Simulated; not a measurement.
Reaction (formal exchange of groups at the Si–S bond): `C=C[SiH](Cl)S[SiH2]Cl` + ethylene → `C=C[SiH](Cl)C=C` + `S[SiH2]Cl`

Program: an electronic-structure code. Geometries: PBE0-D4/def2-TZVP. ΔE: electronic, gas phase. CCSD(T)/CBS is the MP2 limit (def2-TZVPP, def2-QZVPP) plus CCSD(T) − MP2 in def2-TZVPP, frozen cores. This one scheme is used for every species. Functionals use def2-TZVPP. Each species was taken in one conformer, which may not be the lowest.

| level | ΔE (kcal/mol) | difference from CCSD(T)/CBS |
| --- | --- | --- |
| ωB97M-V | 16.1 | -0.2 |
| B2PLYP | 14.5 | -1.8 |
| PBE0 | 14.9 | -1.4 |
| MP2/def2-TZVPP | 16.9 | 0.6 |
| SCS-MP2/def2-TZVPP | 15.5 | -0.8 |
| CCSD(T)/def2-TZVPP | 15.2 | -1.1 |
| HF/def2-QZVPP | 12.2 | -4.1 |
| SCS-MP2/def2-QZVPP | 15.9 | -0.4 |
| HF/CBS(def2) | 12.1 | -4.2 |
| CCSD/CBS(def2) | 15.5 | -0.8 |
| CCSD(T)/CBS | 16.3 | 0 |

Largest T1 diagnostic among the species: 0.011.

In def2-TZVPP, CCSD(T) changes the Hartree–Fock value by +2.9 kcal/mol (the triples alone add +0.8 kcal/mol) and MP2 changes it by +4.5 kcal/mol. The D4 term adds +3.6 kcal/mol with B3LYP and +2.1 kcal/mol with PBE0; it sums over pairs of atoms, weighted by their polarisabilities, and B3LYP, whose exchange is more repulsive, gets the larger term.

B3LYP here is the variant with VWN-RPA as its local correlation; programs differ in this.

CCSD(T)/CBS has its own doubt, a few kJ/mol and more with outer-core shells, so smaller differences from it don't rank the levels.

Wall-clock times of runs on species here (6 to 13 atoms): PBE0-D4/def2-TZVPP single point (4 runs), 0.5 to 3.3 s each on 2 threads, plus one NVIDIA H100 GPU for 2 of the runs; PBE0-D4/def2-TZVP vibrational analysis (2 runs), 12 to 44 s each on 2 threads. The processor was AMD EPYC 7R13 (where recorded). Some hosts and some GPUs were shared, and the program was a development build.
